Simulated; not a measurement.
Reactions of C3H8ClNSi (`C=CN(C)[SiH2]Cl`).

Isolated molecules relaxed with PBE0-D4/def2-TZVP; ΔE leaves out vibrations. CBS: MP2 limit from def2 TZ/QZ plus the TZ coupled-cluster correction, frozen cores. This one scheme is used for every species. Triplets are unrestricted, without spin–orbit coupling. Each species was taken in one conformer, which may not be the lowest.

Q: Order these by ΔE at CCSD(T)/CBS, lowest first. (Estimate.)
A. `C=CN(C)[SiH2]Cl` + `[SiH3]C[SiH2]Cl` → `C[SiH2]C[SiH2]Cl` + `C=CN[SiH2]Cl`
B. `C=CN(C)[SiH2]Cl` + `O[SiH2]S` → `O[SiH2]S[SiH2]Cl` + `C=CNC`
C. `C=CN(C)[SiH2]Cl` + H₂ → `C=CN(C)[SiH3]` + HCl
D. `C=CN(C)[SiH2]Cl` → `C=CN[SiH2]Cl` + `[CH2]` (triplet)
E. `C=CN(C)[SiH2]Cl` + `N[SiH3]` → `C=C[SiH2]N` + `CN[SiH2]Cl`
F. `C=CN(C)[SiH2]Cl` → `C=CNC` + `[SiH]Cl`

A: A (-65.3 kJ/mol), E (-30.8 kJ/mol), B (+6.2 kJ/mol), C (+93.5 kJ/mol), F (+271.3 kJ/mol), D (+414.3 kJ/mol).

Largest T1 diagnostic: 0.013, for `[SiH]Cl`.

Wall-clock times of runs on species here: PBE0-D4/def2-TZVP vibrational analysis (13 runs), 0.15 s to 5.3 min each. They ran on 2 to 4 threads of various AMD EPYC, Arm Neoverse and Intel Xeon processors (where recorded), plus one NVIDIA H100 GPU for one of the runs. Some shared hosts and GPUs; development build.
